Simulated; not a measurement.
Reactions of AlH5O2Si, SMILES `[OH][Al]([OH])[SiH3]`.

Gas-phase electronic energies from the program, PBE0-D4/def2-TZVP geometries. CCSD(T)/CBS is the MP2 limit (def2-TZVPP, def2-QZVPP) plus CCSD(T) − MP2 in def2-TZVPP, frozen cores. This one scheme is used for every species. DFT in def2-TZVPP. For Se outer-core shells are correlated without core-valence functions, which leaves a few kJ/mol of doubt a bond. Scalar relativity is left out up to krypton. One conformer a species, not always the lowest.

```
                                                                          reaction  r2SCAN-D4 (kJ/mol)  CCSD(T)/CBS(def2) (kJ/mol)
       `[OH][Al]([OH])[SiH3]` + `CNB(F)F` → `FB(F)N[SiH3]` + `[CH3][Al]([OH])[OH]`                -113                        -116
                        `[OH][Al]([OH])[SiH3]` + H–F → `[OH][Al]([F])[SiH3]` + H₂O                 -53                         -53
                      `[OH][Al]([OH])[SiH3]` + H₂Se → `[OH][Al]([OH])[SeH]` + SiH₄                -107                        -108
                       `[OH][Al]([OH])[SiH3]` + NH₃ → `[NH2][Al]([OH])[OH]` + SiH₄                 -76                         -78
`[OH][Al]([OH])[SiH3]` + `CC(C)[SiH3]` → `C[CH](C)[Al]([OH])[OH]` + `[SiH3][SiH3]`                  11                          15
                      `[OH][Al]([OH])[SiH3]` + CH₄ → `[CH3][Al]([OH])[SiH3]` + H₂O                 146                         143
                               `[OH][Al]([OH])[SiH3]` → `[OH][AlH][OH]` + `[SiH2]`                 268                         244
```

Largest T1 diagnostic: 0.014, for `[SiH2]`.

Wall-clock times of runs on species here (2 to 15 atoms): PBE0-D4/def2-TZVPP single point (19 runs), 0.15 to 14 s each on 2 to 4 threads, plus one NVIDIA H100 GPU for one of the runs; PBE0-D4/def2-TZVP vibrational analysis (18 runs), 0.8 s to 2.9 min each on 2 to 4 threads. They ran on various AMD EPYC, Arm Neoverse and Intel Xeon processors (where recorded). Some hosts and some GPUs were shared, so the times are rough. The program was a development build.
